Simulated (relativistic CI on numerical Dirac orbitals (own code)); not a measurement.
Method of calculation: Dirac-Coulomb-Breit CI, orbitals from a KLI potential per configuration, a model potential for QED, unscaled Slater integrals (own radial code, finite nucleus).

Configuration list (outside the closed core [Kr]): 4d¹⁰4f¹⁴5s, 4d¹⁰4f¹⁴5p, 4d¹⁰4f¹³5s², 4d¹⁰4f¹⁴5d, 4d¹⁰4f¹⁴5f, 4d¹⁰4f¹³5s5p, 4d¹⁰4f¹⁴5g, 4d¹⁰4f¹³5s5d, 4d¹⁰4f¹⁴6s, 4d¹⁰4f¹⁴6p, 4d⁹4f¹⁴5s², 4d¹⁰4f¹³5s5f, 4d¹⁰4f¹⁴6d, 4d¹⁰4f¹³5s6s, 4d¹⁰4f¹³5s6p, 4d⁹4f¹⁴5s5p, 4d¹⁰4f¹⁴6f, 4d¹⁰4f¹⁴7s. Double excitations out of closed p, d and f shells are left out; levels of such configurations are missing from the list, as are those of other unlisted configurations, and high levels can miss mixing partners.

At this charge energies of transitions that change n are usually good to better than 1 %, and those within a shell (Δn = 0) to a few per cent.

Outline of the computed level scheme of Th XXX. Lowest level of each configuration: 4d¹⁰4f¹⁴5s ²S1/2 at 0.000 eV; 4d¹⁰4f¹⁴5p ²P°1/2 at 64.112 eV; 4d¹⁰4f¹³5s² ²F°7/2 at 126.360 eV; 4d¹⁰4f¹³5s5p ⁴D7/2 at 182.078 eV; 4d¹⁰4f¹⁴5d ²D3/2 at 227.163 eV; 4d¹⁰4f¹³5s5d ⁴P°5/2 at 348.781 eV; 4d¹⁰4f¹⁴5f ²F°5/2 at 360.368 eV.

Some strong electric-dipole decays among the lowest 45 levels: 4d¹⁰4f¹³5s5d ⁴H°11/2 → 4d¹⁰4f¹³5s5p ⁴G9/2 (6.9e+11 s⁻¹); 4d¹⁰4f¹⁴5d ²D3/2 → 4d¹⁰4f¹⁴5p ²P°1/2 (6.9e+11 s⁻¹); 4d¹⁰4f¹³5s5d ²P°3/2 → 4d¹⁰4f¹³5s5p ²D5/2 (6.4e+11 s⁻¹); 4d¹⁰4f¹³5s5d ⁴H°7/2 → 4d¹⁰4f¹³5s5p ⁴G5/2 (5.7e+11 s⁻¹); 4d¹⁰4f¹⁴5f ²F°5/2 → 4d¹⁰4f¹⁴5d ²D3/2 (5.4e+11 s⁻¹); 4d¹⁰4f¹³5s5p ²F5/2 → 4d¹⁰4f¹³5s² ²F°5/2 (5.4e+11 s⁻¹); 4d¹⁰4f¹³5s5p ²F7/2 → 4d¹⁰4f¹³5s² ²F°7/2 (5.3e+11 s⁻¹); 4d¹⁰4f¹³5s5d ⁴F°5/2 → 4d¹⁰4f¹³5s5p ²D5/2 (5.2e+11 s⁻¹).

LS names give the leading component of a level, which can be under half, so a name can repeat, a term be missing and a line seem to break the LS rules.

Cost: the calculation behind this needed 0.99 s on one thread of Intel Xeon 6975P-C (Granite Rapids). The host was shared with other jobs, which can slow a run.
